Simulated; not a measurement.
Results of a calculation; reference values are marked as such.
Mc I, 115 electrons, occupied as [Rn] 5f14 6d10 7s2 7p3 (a chosen configuration; the ground configuration is not known). Code: a radial shooting solver on a logarithmic mesh with Libxc functionals. Model: Dirac Kohn-Sham, Wu-Cohen GGA, spin-unpolarised, spherical densities, point nucleus; open shells are shared between the two j in proportion to 2j + 1.

Normalised radial functions P(r) = r R(r) (large component), r in bohr:

| r | 6d5/2 | 7p1/2 |
|---|---|---|
| 0.0007114 | 0.0000 | 0.0163 |
| 0.0008349 | 0.0000 | 0.0180 |
| 0.0009797 | 0.0000 | 0.0200 |
| 0.001159 | 0.0000 | 0.0222 |
| 0.00136 | 0.0000 | 0.0247 |
| 0.001596 | 0.0001 | 0.0275 |
| 0.001888 | 0.0001 | 0.0308 |
| 0.002216 | 0.0002 | 0.0343 |
| 0.0026 | 0.0003 | 0.0383 |
| 0.003051 | 0.0004 | 0.0429 |
| 0.003609 | 0.0007 | 0.0482 |
| 0.004236 | 0.0010 | 0.0538 |
| 0.004971 | 0.0016 | 0.0600 |
| 0.00588 | 0.0025 | 0.0669 |
| 0.0069 | 0.0038 | 0.0737 |
| 0.008097 | 0.0058 | 0.0804 |
| 0.009502 | 0.0088 | 0.0866 |
| 0.01124 | 0.0133 | 0.0917 |
| 0.01319 | 0.0196 | 0.0942 |
| 0.01548 | 0.0286 | 0.0932 |
| 0.01831 | 0.0417 | 0.0869 |
| 0.02149 | 0.0586 | 0.0742 |
| 0.02522 | 0.0807 | 0.0539 |
| 0.02959 | 0.1082 | 0.0255 |
| 0.03501 | 0.1425 | -0.0121 |
| 0.04108 | 0.1782 | -0.0521 |
| 0.04821 | 0.2124 | -0.0902 |
| 0.05703 | 0.2392 | -0.1192 |
| 0.06692 | 0.2460 | -0.1261 |
| 0.07853 | 0.2236 | -0.1046 |
| 0.09216 | 0.1632 | -0.0519 |
| 0.109 | 0.0567 | 0.0288 |
| 0.1279 | -0.0747 | 0.1093 |
| 0.1501 | -0.2091 | 0.1640 |
| 0.1776 | -0.3101 | 0.1622 |
| 0.2084 | -0.3244 | 0.0909 |
| 0.2446 | -0.2321 | -0.0326 |
| 0.287 | -0.0414 | -0.1617 |
| 0.3395 | 0.2091 | -0.2363 |
| 0.3984 | 0.4083 | -0.2008 |
| 0.4676 | 0.4827 | -0.0595 |
| 0.5531 | 0.3748 | 0.1457 |
| 0.6491 | 0.1108 | 0.3068 |
| 0.7617 | -0.2384 | 0.3572 |
| 0.8939 | -0.5772 | 0.2650 |
| 1.057 | -0.8323 | 0.0402 |
| 1.241 | -0.9351 | -0.2298 |
| 1.456 | -0.9048 | -0.4797 |
| 1.723 | -0.7700 | -0.6597 |
| 2.021 | -0.5946 | -0.7280 |
| 2.372 | -0.4172 | -0.7020 |
| 2.784 | -0.2661 | -0.6070 |
| 3.293 | -0.1490 | -0.4691 |
| 3.864 | -0.0766 | -0.3325 |
| 4.535 | -0.0348 | -0.2125 |
| 5.364 | -0.0129 | -0.1174 |
| 6.295 | -0.0043 | -0.0590 |
| 7.387 | -0.0012 | -0.0260 |
| 8.669 | -0.0003 | -0.0098 |
| 10.26 | 0.0000 | -0.0028 |
| 12.03 | 0.0000 | -0.0007 |

6d5/2: eigenvalue -19.169 eV, 3 radial nodes at r = 0.117, 0.295, 0.684 bohr, <r> = 1.52 bohr, 90 % of the charge inside 2.26 bohr. 7p1/2: eigenvalue -8.584 eV, 5 radial nodes at r = 0.0333, 0.103, 0.235, 0.492, 1.08 bohr, <r> = 2.50 bohr, 90 % of the charge inside 3.71 bohr.

Time and hardware: the calculation behind this needed 0.37 s of wall time on one thread (processor not recorded).
